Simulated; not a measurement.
CH5InO2, closed shell: a trajectory.

Input (in.yaml):

```yaml
crystal:
  periodic: [false, false, false]
  atoms:
    - {symbol: In, position_ang: [-0.624957, -0.503208, -0.343070]}
    - {symbol: O, position_ang: [1.402084, -1.246880, 0.937990]}
    - {symbol: O, position_ang: [-0.747675, -2.329068, -0.041265]}
    - {symbol: H, position_ang: [0.768515, -2.007232, 0.760049]}
    - {symbol: C, position_ang: [-0.595554, 1.556252, -0.749503]}
    - {symbol: H, position_ang: [1.553342, -1.207659, 1.885779]}
    - {symbol: H, position_ang: [-1.278421, 1.788454, -1.565949]}
    - {symbol: H, position_ang: [0.418857, 1.842821, -1.026280]}
    - {symbol: H, position_ang: [-0.896091, 2.106521, 0.142149]}
basis:
  gaussian: {orbitals: def2-SVP}
hamiltonian: {xc: pbe0, dispersion: d4}
md: {n_steps: 30, timestep: 0.75, temperature: 1500, ensemble: nve, seed: 522, dt: 10, initial_velocities: maxwell_boltzmann}
```

Run by:

```bash
dft run in.yaml --threads 4 --pin off --events-out ev --progress --plain --max-ram 9574MiB
```

What the program printed:

```
Error: YAML parse error: error: line 16 column 80: unknown field `dt`, expected one of timestep, n_steps, ensemble, temperature, temperature_schedule, friction, pressure, stress_2d, fix_cell, beads, quantum_up_to, nose_hoover, initial_velocities, initial_site_velocities, seed, constraints, density_extrapolation, masses
  --> <input>:16:66
   |
14 | …bitals: def2-SVP}
15 | …c: pbe0, dispersion: d4}
16 | …0, timestep: 0.75, temperature: 1500, ensemble: nve, seed: 522, dt: 10, initial_velocities: maxwell_boltzmann}
   |                                                                  ^ unknown field `dt`, expected one of timestep, n_steps, ensemble, temperature, temperature_schedule, friction, pressure, stress_2d, fix_cell, beads, quantum_up_to, nose_hoover, initial_velocities, initial_site_velocities, seed, constraints, density_extrapolation, masses
```

The run took about 0.05 s on 4 CPU threads of an Intel Xeon Platinum 8488C (shared host).


The program refused the input. The block holds a key that the program does not know.